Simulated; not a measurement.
Reactions of `FC[CH2][SnH3]`.

Program: an electronic-structure code. Geometries: PBE0-D4/def2-TZVP. ΔE: electronic, gas phase. CCSD(T)/CBS is the MP2 limit (def2-TZVPP, def2-QZVPP) plus CCSD(T) − MP2 in def2-TZVPP, frozen cores. This one scheme is used for every species, atoms too. For atomizations the MP2-based limit and the directly extrapolated one differ by several kJ/mol either way, and by 10 to 25 for some Ge, Se and Sn compounds, so smaller differences from it don't rank the levels. Functionals use def2-TZVPP. B3LYP here is the variant with VWN-RPA as its local correlation; programs differ in this. No spin–orbit coupling; open shells (•) take unrestricted orbitals. Spin–orbit coupling would lower the free atoms: a little for C, F; strongly for Sn. def2 core potentials past Kr. Bonds to Br, Sn are less sure, by a few kJ/mol each and by 10 to 20 or more in all where they break to atoms, as the def2 sets lack core-valence functions. Scalar relativity is left out up to krypton. Each species was taken in one conformer, which may not be the lowest.

```tsv
reaction	CCSD(T)/CBS(def2) (kcal/mol)
`FC[CH2][SnH3]` + CH₄ → `[CH3][SnH3]` + `CCF`	?
`FC[CH2][SnH3]` + H–F → `F[CH2][SnH3]` + `CF`	21.9
`FC[CH2][SnH3]` + H–F → `[F][SnH3]` + `CCF`	-16.7
`FC[CH2][SnH3]` → 2 C• + F• + 7 H• + Sn•	866.4
`FC[CH2][SnH3]` + HBr → `[Br][SnH3]` + `CCF`	?
`FC[CH2][SnH3]` → `[CH3][SnH3]` + `[CH]F`	88.2
`FC[CH2][SnH3]` + HCl → `FCCCl` + `[SnH4]`	11.9
`FC[CH2][SnH3]` + `CCO` → `CCOCCF` + `[SnH4]`	14.1
```

Question: Fill in the missing values. (An estimate is asked.)

Answer: Computed: `FC[CH2][SnH3]` + CH₄ → `[CH3][SnH3]` + `CCF`: +0.5 kcal/mol; `FC[CH2][SnH3]` + HBr → `[Br][SnH3]` + `CCF`: -30.1 kcal/mol.

Largest T1 diagnostic: 0.018, for `[CH]F`.

Wall-clock times of runs on species here (2 to 15 atoms): PBE0-D4/def2-TZVPP single point (16 runs), 0.15 to 2.6 s each; PBE0-D4/def2-TZVP vibrational analysis (15 runs), 1.2 s to 2.9 min each. They ran on 2 to 8 threads of various AMD EPYC, Arm Neoverse and Intel Xeon processors (where recorded). Some hosts were shared, so the times are rough. The program was a development build.
